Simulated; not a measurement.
Reactions of CH$_{5}$FOSi (`C[SiH](O)F`).

Computed with an electronic-structure code on PBE0-D4/def2-TZVP structures; ΔE is electronic, products minus reactants. CCSD(T)/CBS adds triple-zeta CCSD(T) − MP2 to the extrapolated MP2 energy (def2 sets, frozen cores). This one scheme is used for every species, atoms too. DFT in def2-TZVPP. B3LYP here is the variant with VWN-RPA as its local correlation; programs differ in this. No spin–orbit coupling; open shells (•) take unrestricted orbitals. def2 core potentials past Kr. For Sb, Se outer-core shells are correlated without core-valence functions, so the limit isn't a true one: a few kJ/mol of doubt a bond, and 10 to 20 or more in all where bonds break to atoms. Scalar relativity is left out up to krypton. Each species was taken in one conformer, which may not be the lowest.

| reaction | PBE-D4 (kcal/mol) | B3LYP-D4 (kcal/mol) | CCSD(T)/CBS(def2) (kcal/mol) |
| --- | --- | --- | --- |
| `C[SiH](O)F` + `N[SiH2]F` → `O[SiH](F)N[SiH2]F` + CH₄ | -16.2 | -18.1 | -18.2 |
| `C[SiH](O)F` + `CC[CH2][SbH2]` → `C[SiH](O)[SbH2]` + `CCCF` | 38.1 | 41.3 | 44.6 |
| `C[SiH](O)F` + `N=C=O` → `C[SiH](F)N=C=O` + H₂O | 1.7 | 1.3 | 0.8 |
| `C[SiH](O)F` + `[OH][AlH2]` → `C[SiH](F)[O][AlH2]` + H₂O | -4.8 | -6.2 | -6.7 |
| `C[SiH](O)F` + `O[SiH2]O` → `C[SiH](F)O[SiH2]O` + H₂O | -3.9 | -5.4 | -5.5 |
| `C[SiH](O)F` + H• → `C[Si](O)F`• + H₂ | -11.7 | -12.1 | -8.8 |
| `C[SiH](O)F` + `O[SiH3]` → `C[SiH](O)O[SiH3]` + H–F | 6.4 | 5.6 | 5.2 |
| `C[SiH](O)F` + NH₃ → `C[SiH](N)O` + H–F | 21.6 | 23.1 | 22.1 |
| `C[SiH](O)F` + H₂Se → `O[SiH](F)[SeH]` + CH₄ | -16.3 | -15.6 | -15.6 |

Largest T1 diagnostic: 0.018, for `N=C=O`.

Wall-clock times of runs on species here (2 to 13 atoms): PBE-D4/def2-TZVPP single point (23 runs), 0.1 to 4.3 s each on 2 to 4 threads, plus one NVIDIA H100 GPU for 3 of the runs; PBE0-D4/def2-TZVP vibrational analysis (17 runs), 0.15 s to 2.5 min each on 2 to 4 threads. They ran on various AMD EPYC, Arm Neoverse and Intel Xeon processors (where recorded). Some hosts and some GPUs were shared, so the times are rough. The program was a development build.
